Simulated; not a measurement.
Consider the ligand exchange at the Si–C bond: `CC[SiH2][AlH2]` + `BCO` → `BCO[SiH2][AlH2]` + `CC`.

Calculated with an electronic-structure code (gas phase, PBE0-D4/def2-TZVP geometries, no zero-point term in ΔE). CCSD(T)/CBS is the MP2 limit (def2-TZVPP, def2-QZVPP) plus CCSD(T) − MP2 in def2-TZVPP, frozen cores. This one scheme is used for every species. One conformer a species, not always the lowest. Close contacts that the SMILES don't draw, and that count in the energies: O···B 1.68 Å in `BCO`.

```tsv
species	CCSD(T)/CBS(def2) energy (Eh)
`CC[SiH2][AlH2]`	-612.59407
`BCO`	-140.98918
`BCO[SiH2][AlH2]`	-673.89555
`CC`	-79.71954
```

(1) Work out ΔE.

Largest T1 diagnostic among the species: 0.012.

Results:

(1) ΔE = (-673.89555) + (-79.71954) − (-612.59407) − (-140.98918) = -0.03184 Eh = -83.6 kJ/mol.

In def2-TZVPP, CCSD(T) changes the Hartree–Fock value by +50.4 kJ/mol (the triples alone add +7.3 kJ/mol) and MP2 changes it by +52.8 kJ/mol. From PBE to PBE0 (25 % exact exchange), in def2-TZVPP and without D4, ΔE moves by −6.9 kJ/mol.

Wall-clock times of runs on species here (8 to 13 atoms): PBE0-D4/def2-TZVPP single point (4 runs), 0.65 to 4.1 s each on 2 to 4 threads; CCSD(T)/def2-QZVPP single point, 4.8 min on 2 threads. They ran on Arm Neoverse V1 or Arm Neoverse V2 (where recorded). Some hosts were shared, and the program was a development build.
